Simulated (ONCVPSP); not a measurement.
# Cutoff test, Li, ONCV

- Element: Li
- Generator: ONCVPSP 4.0.1
- Type: optimised norm-conserving Vanderbilt (ONCV)
- Functional: LDA (Perdew-Wang 92)
- Relativity: scalar-relativistic
- Frozen core: [He]
- Valence charge: 1
- Reference configuration: 2s1
- Partial waves: 2s: rc 2.15 bohr, ncon 5, nbas 8, qcut 3.2 1/bohr, 2 projectors, debl 3 Ha; p scattering state at 0.25 Ha: rc 2.20 bohr, ncon 5, nbas 8, qcut 3.4 1/bohr, 2 projectors, debl 1.8 Ha
- Local potential: polynomial inside 1.55 bohr (lpopt 5, dvloc0 3 Ha)
- Core correction: Teter function, fcfact 2.25, rcfact 1.65

Problem. For each optimised wave give the share of its norm inside rc, the residual kinetic energy above qcut (Ha) and the cutoffs (Ha) for errors of 10, 1, 0.1 and 0.01 mHa per electron.

Solution.

```tsv
wave	norm inside rc	residual KE	10 mHa	1 mHa	0.1 mHa	0.01 mHa
2s	0.124	1.2e-04	0.4	2.3	6.9	31.6
s projector 2	0.186	6.8e-02	11.6	42.2	49.8	54.7
p projector 1	0.204	9.9e-04	2.8	5.8	26.1	36.9
p projector 2	0.210	2.1e-02	7.1	13.6	38.0	47.7
```

The occupied waves need 2.3 Ha and 6.9 Ha for 1 and 0.1 mHa. The cutoffs count occupied waves only; projector 2 of the s channel, the hardest unoccupied one, needs 42 Ha at the loose tolerance.

Time and hardware: the ONCVPSP run behind this needed 2.5 s of wall time on one thread (processor not recorded).
